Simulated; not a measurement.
Results of a calculation; reference values are marked as such.
All-electron atom: Lr IV in [Rn] 5f13.5 6d0.5 (fractional occupations, a model configuration). Level of theory: Dirac Kohn-Sham, PBE, spin-unpolarised, spherical densities, finite nucleus; open shells fill j = l - 1/2 first; Fermi nuclear charge, rms radius 5.95 fm (estimated from 0.836 A^(1/3) + 0.57 fm) (a radial shooting solver on a logarithmic mesh with Libxc functionals).

Normalised radial functions P(r) = r R(r) (large component), r in bohr:

```
   r/bohr * 6d5/2 (the largest magnitude, 0.708, reaches the edge; | marks zero)
 0.001935                             *
 0.002623                             *
 0.003583                             *
 0.004856                             *
 0.006581                             *
  0.00892                             *
  0.01219                             *
  0.01651                             |*
  0.02238                             |*
  0.03033                             | *
  0.04144                             |   *
  0.05616                             |    *
  0.07612                             |     *
   0.1032                             |   *
   0.1409                            *|
    0.191                      *      |
   0.2589                     *       |
   0.3508                             *
   0.4793                             |         *
   0.6495                             |          *
   0.8803                            *|
    1.193            *                |
     1.63  *                          |
    2.209  *                          |
    2.994          *                  |
    4.057                    *        |
    5.543                           * |
    7.512                             *
```

6d5/2 (empty): eigenvalue -23.963 eV, 3 radial nodes at r = 0.135, 0.351, 0.868 bohr, <r> = 2.27 bohr, 90 % of the charge inside 3.39 bohr.

Time and hardware: the calculation behind this took 0.28 s of wall time on one thread (processor not recorded).
